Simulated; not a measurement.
The aim was a calculation of C2H3O (SMILES C[C-]=O), charge -1, singlet, at a GFN2-xTB geometry (a gas-phase anion, which may not be bound at this level) with CCSD/6-31G.

The program was given this input:
Input:
```yaml
crystal:
  periodic: [false, false, false]
  atoms:
    - {symbol: O, position_ang: [1.20222232, 0.35798886, 0.02041500]}
    - {symbol: C, position_ang: [-0.02392463, 0.67055660, -0.01272229]}
    - {symbol: C, position_ang: [-0.96955705, -0.66523219, -0.00962122]}
    - {symbol: H, position_ang: [-0.42231874, -1.62047315, 0.01999328]}
    - {symbol: H, position_ang: [-1.16981388, -0.65215053, 0.25107475]}
    - {symbol: H, position_ang: [-1.59748991, -0.65375760, -0.90861757]}
basis:
  gaussian:
    orbitals: 6-31G
total_charge: -1
magnetization: {spin_polarized: false}
correlation: {method: ccsd}
```

It wrote (shortened):

```
Functional definition: HF
425 factors; integrals over basis functions are off by at most 1.9e-4 eV
mean field evaluation 1: about -4059.1785 eV, gradient 3.1e1 eV
mean field evaluation 2: about -4059.1898 eV, gradient 3.1e1 eV
mean field evaluation 4: about -4062.0030 eV, gradient 2.8e0 eV
mean field evaluation 8: about -4062.0469 eV, gradient 1.1e-1 eV
mean field evaluation 16: about -4062.0312 eV, gradient 1.4e0 eV
mean field -4062.04701188 eV, -149.2774743321 hartree, gradient 6.4e-6 eV, S^2 0.000000; 0 other end points of the search recorded, 0 dependent functions left out
3 core orbitals not correlated
reference -4062.04701188 eV, -149.2774743321 hartree; 9, 9 occupied and 21, 21 virtual orbitals, 425 factors
second order -7.90597109 eV of doubles, -0.00000000 eV of singles
cycle   1  -7.98583129 eV  change   -8.0e-2 eV  update   1.0e-1
cycle   2  -8.31985753 eV  change   -3.3e-1 eV  update   3.3e-2
cycle   3  -8.43523970 eV  change   -1.2e-1 eV  update   1.9e-2
cycle   4  -8.43382353 eV  change    1.4e-3 eV  update   4.7e-3
cycle   5  -8.43353709 eV  change    2.9e-4 eV  update   2.1e-3
cycle   6  -8.43334389 eV  change    1.9e-4 eV  update   8.1e-4
cycle   7  -8.43281203 eV  change    5.3e-4 eV  update   4.6e-4
cycle   8  -8.43277994 eV  change    3.2e-5 eV  update   2.6e-4
cycle   9  -8.43296002 eV  change   -1.8e-4 eV  update   1.5e-4
cycle  10  -8.43292399 eV  change    3.6e-5 eV  update   7.7e-5
cycle  11  -8.43295749 eV  change   -3.3e-5 eV  update   3.7e-5
cycle  12  -8.43295474 eV  change    2.7e-6 eV  update   1.5e-5
Total energy: -4070.47996662 eV, -149.5873797029 hartree
```

Q: Diagnose this run.

A: Two atoms were placed far too close. The run ends without an error, but with the wrong result: -149.58738 Eh against -152.49416 Eh for the correct input (2.91 Eh). Mend: move them back to a bonding distance.
```diff
-    - {symbol: H, position_ang: [-1.16981388, -0.65215053, 0.25107475]}
+    - {symbol: H, position_ang: [-1.63707983, -0.62162665, 0.85936536]}
```
